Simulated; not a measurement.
Values are calculated unless marked as measured or tabulated.
Lr5+, 98 electrons, occupied as [Rn] 5f12. Level of theory: scalar-relativistic Kohn-Sham, PBE, spin-polarised, spherical densities, finite nucleus; open shells are filled with parallel spins first (spin-orbit coupling, left out, can overturn this in heavy ions); Fermi nuclear charge, rms radius 5.95 fm (estimated from 0.836 A^(1/3) + 0.57 fm) (a radial shooting solver on a logarithmic mesh with Libxc functionals).

X-ray form factor f0, the Fourier transform of the density (f0(0) = 98):

sin(theta)/lambda (1/angstrom)  f0 (electrons)
0.05                                    97.264
0.1                                     95.144
0.15                                    91.886
0.2                                     87.829
0.25                                    83.334
0.3                                     78.718
0.4                                     69.991
0.5                                     62.567
0.6                                     56.480
0.8                                     47.233
1                                       40.489
1.25                                    34.165
1.5                                     29.156
2                                       21.377

Timing: the calculation behind this needed 0.25 s of wall time on one thread (processor not recorded).
